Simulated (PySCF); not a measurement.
Someone meant to run HF/6-31G, IEF-PCM(water) in PySCF on C2HF2O2 (SMILES O=C(O)[C](F)F), doublet, at a GFN2-xTB geometry.

Here is a job for PySCF.
```python
from pyscf import gto, scf, solvent

mol = gto.M(
    atom='''
O     1.00139004    1.50689017    0.03001275
C     0.70996457    0.33017447    0.03835197
O     1.60626159   -0.66969774    0.11953687
C    -0.63409528   -0.16476143   -0.03726335
F    -1.68459942    0.61731498   -0.12339971
F    -0.96191202   -1.43830307   -0.02904189
H     2.50217417   -0.30112486    0.16904569
''',
    basis='6-31g',
    spin=1,
    verbose=3,
)

mf = scf.UHF(mol)
mf = mf.PCM()
mf.with_solvent.method = 'IEF-PCM'
mf.with_solvent.eps = 'water'
mf.kernel()
```

It wrote (shortened):

```
WARN: PCM is an experimental feature. It is still in testing.
Features and APIs may be changed in the future.

Traceback (most recent call last):
  File "input.py", line 22, in <module>
  File "<string>", line 2, in kernel
  File "site-packages/pyscf/scf/hf.py", line 2099, in scf
  File "site-packages/pyscf/scf/hf.py", line 132, in kernel
  File "site-packages/pyscf/solvent/_attach_solvent.py", line 88, in get_veff
  File "site-packages/pyscf/solvent/ddcosmo.py", line 764, in kernel
  File "site-packages/pyscf/solvent/pcm.py", line 470, in _get_vind
  File "site-packages/pyscf/solvent/pcm.py", line 433, in build
TypeError: unsupported operand type(s) for -: 'str' and 'float'
```

Problem. What went wrong, and how is it mended?

Solution. Eps was given the solvent's name. The run stops with an error: `TypeError: unsupported operand type(s) for -: 'str' and 'float'`. Mend: 78.3553.
```diff
 mf.with_solvent.method = 'IEF-PCM'
-mf.with_solvent.eps = 'water'
+mf.with_solvent.eps = 78.3553
 mf.kernel()
```
The mended run converges to -424.71522 Eh.
